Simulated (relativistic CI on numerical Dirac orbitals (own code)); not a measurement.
## Rn IV: computed level list

Calculated at this level of theory: Dirac-Coulomb-Breit CI, orbitals from a KLI potential per configuration, model QED (radiative potential, 1s self-energy scaled to tabulated hydrogen-like ionisation energies), valence Slater integrals scaled by 0.85, P86 correlation energy added to each configuration (own radial code, finite nucleus).

CI space (outside the closed core [Xe] 4f14 5d10): 6s2 6p3, 6s 6p4, 6s2 6p2 6d, 6p5, 6s2 6p2 6f, 6s2 6p2 7s, 6s 6p3 6d, 6s2 6p2 7p, 6s2 6p2 5f, 6s2 6p2 8s, 6s2 6p2 7d, 6s 6p3 6f, 6s2 6p2 8p, 6s2 6p 6d2, 6s2 6d3, 6s2 6d2 6f, 6s2 6d2 7s, 6s 6p 6d3, 6s2 6d2 7p. Double excitations out of closed p, d and f shells are left out; levels of such configurations are missing from the list, as are those of other unlisted configurations, and high levels can miss mixing partners. These lack a partner that the ground configuration has and come out too high: 6s2 6p2 5f, 6s2 6p2 8s, 6s2 6p2 7d, 6s 6p3 6f, 6s2 6p2 8p.

The lowest level is 6s2 6p3 4S°_3/2, with 40 % of that term; Hund's rules for 6s2 6p3 give 4S° with J = 3/2, in agreement.

```tsv
No.	Configuration	Term	J	E (eV)	%	Landé g
1	6s2 6p3	4S°	3/2	0.0000	40	1.488
2	6s2 6p3	2D°	3/2	3.7550	50	1.375
3	6s2 6p3	2D°	5/2	4.5907	98	1.200
4	6s2 6p3	2P°	1/2	5.7991	98	0.665
5	6s2 6p3	2P°	3/2	9.6702	57	1.273
6	6p2(3P) 6d	4F	3/2	15.3408	39	0.813
7	6s 6p4(3P)	4P	5/2	15.5563	41	1.425
8	6p2(3P) 7s	4P	1/2	16.3849	53	2.074
9	6s 6p4(3P)	4P	5/2	17.1446	30	1.271
10	6s 6p4(3P)	4P	3/2	18.1943	33	1.213
11	6s 6p4(3P)	4P	1/2	18.3190	46	2.359
12	6p2(3P) 6d	2P	3/2	19.4885	45	1.367
13	6p2(1D) 6d	2F	5/2	19.5179	48	0.972
14	6p2(3P) 6d	4D	1/2	19.5364	68	0.322
15	6p2(3P) 6d	4D	3/2	19.6205	41	0.998
16	6p2(3P) 6d	4F	7/2	19.7258	63	1.279
17	6p2(3P) 7p	4D°	1/2	20.0414	44	0.668
18	6p2(1D) 6d	2F	7/2	20.1809	45	1.167
19	6p2(3P) 5f	4G°	5/2	20.1883	42	0.823
20	6p2(1D) 6d	2D	5/2	20.2095	29	1.173
21	6p2(1S) 5f	2F°	7/2	20.5176	23	1.150
22	6p2(3P) 7s	2P	1/2	20.5293	46	1.104
23	6p2(3P) 7s	4P	3/2	20.5327	86	1.676
24	6p2(3P) 6d	4F	9/2	20.5409	53	1.228
25	6p2(1D) 7s	2D	3/2	21.0902	32	1.042
26	6p2(1D) 7s	2D	5/2	21.2291	43	1.365
27	6p2(3P) 7p	4D°	3/2	21.3547	27	1.339
28	6p2(3P) 6d	4P	5/2	21.5020	25	1.363
29	6p2(3P) 6d	2P	1/2	22.0941	39	1.094
30	6p2(1D) 6d	2G	7/2	22.2032	47	1.056
31	6s 6p4(3P)	4P	3/2	22.2477	26	1.334
32	6p2(3P) 6d	2F	5/2	22.3281	34	1.130
33	6p2(1D) 7s	2D	3/2	22.3608	18	1.140
34	6p2(1D) 6d	2S	1/2	22.7725	28	1.976
35	6p2(3P) 6d	2D	3/2	23.3247	44	0.941
36	6s 6p4(1D)	2D	5/2	23.5614	37	1.295
37	6p2(3P) 5f	4G°	7/2	23.9125	57	1.001
38	6p2(3P) 5f	4G°	5/2	23.9514	41	0.942
39	6p2(3P) 5f	4G°	9/2	24.0479	59	1.216
40	6p2(3P) 7p	4P°	1/2	24.1374	35	1.597
41	6p2(3P) 5f	2G°	7/2	24.2413	49	1.136
42	6p2(3P) 5f	4F°	3/2	24.3096	40	0.842
43	6p2(3P) 7p	4D°	3/2	24.4029	35	0.930
44	6p2(3P) 5f	4D°	5/2	24.4892	37	1.198
45	6p2(1D) 5f	2G°	9/2	24.5751	49	1.144
```

Energies count from the lowest computed level; ° marks odd parity. Percentages are summed over parent terms; the parents shown are those of the largest component, closed shells are left out there.

The mean weight of the leading LS term, summed over parents, in these 45 levels is 45 %, and that of the leading jj configuration (from the same eigenvectors) 72 %, so jj coupling describes them better and the LS labels are nominal.

For a near-neutral ion this model can misplace configurations by up to about 10,000 cm⁻¹ (more where the count of f electrons changes) and terms by 10 to 25 % of their spread. Rates follow the energies as ν³ (E1, M1) or ν⁵ (E2), so they and the lifetimes can be off by large factors. The fine structure of a lone outer electron comes out too small, for d and f at times inverted, and misplaced configurations move strength between like terms.

LS names give the leading component of a level, which can be under half, so a name can repeat, a term be missing and a line seem to break the LS rules.

Timing: the calculation behind this took 2 s of wall time on one thread of Intel Xeon 6975P-C (Granite Rapids). The host was shared with other jobs, which can slow a run.
